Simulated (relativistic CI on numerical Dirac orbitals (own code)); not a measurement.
Radial Dirac CI calculation of Md⁶³⁺: levels, rates and radial parameters.

Command:

```sh
python run_levels.py task.json out
```

Input:

```
atom Md  Z=101  charge=63  electrons=38
nucleus A=258  rms_radius_fm=5.8921
hamiltonian dirac-coulomb  breit=on  qed=on  c_scale=1
orbitals kli  potential=per-configuration
slater_scale 1
correlation none
mixing on
configurations
  [Kr] 4d2
  [Kr] 4d 4f
  [Ar] 3d10 4s2 4p5 4d3
  [Kr] 4f2
  [Ar] 3d10 4s2 4p4 4d4
  [Ar] 3d10 4s2 4p5 4d2 4f
  [Ar] 3d10 4s 4p6 4d3
  [Ar] 3d10 4s2 4p4 4d2 4f2
  [Ar] 3d10 4s 4p6 4d2 4f
  [Ar] 3d10 4s2 4p5 4d 4f2
  [Ar] 3d10 4p6 4d4
  [Ar] 3d10 4s2 4p4 4d3 4f
  [Ar] 3d10 4s 4p5 4d4
  [Kr] 4f 5s
  [Kr] 4d 5s
  [Ar] 3d10 4p6 4d2 4f2
  [Kr] 4f 5p
  [Kr] 4d 5p
  [Kr] 4d 5d
  [Ar] 3d10 4s2 4p5 4d2 5s
  [Ar] 3d10 4s2 4p5 4d 4f 5p
  [Kr] 5s2
  [Ar] 3d10 4p6 4d3 4f
  [Ar] 3d10 4s2 4p4 4d3 5p
  [Kr] 4d 5f
  [Ar] 3d10 4s 4p6 4d 4f 5s
  [Kr] 5s 5p
  [Ar] 3d10 4s 4p5 4d3 5s
  [Kr] 5p2
  [Ar] 3d10 4s2 4p5 4d 5s2
  [Ar] 3d10 4s2 4p5 4d2 5d
  [Kr] 4d 6s
  [Kr] 4d 6p
  [Ar] 3d10 4s 4p6 4d2 5p
  [Ar] 3d10 4s2 4p5 4d 5p2
  [Ar] 3d10 4s 4p6 4d 5s2
  [Kr] 4d 6f
  [Ar] 3d10 4p6 4d3 5p
  [Kr] 4d 7p
end
```

Hardware: one thread of Neoverse-V1, on a shared host. Rates were computed among at most 200 levels.

Problem. How large is the problem, and how long does it take?

Solution. 15992 determinants at the lowest M give 15992 levels; 275 SCF iterations in all; about 100 s of CPU and 1 GiB at the peak.
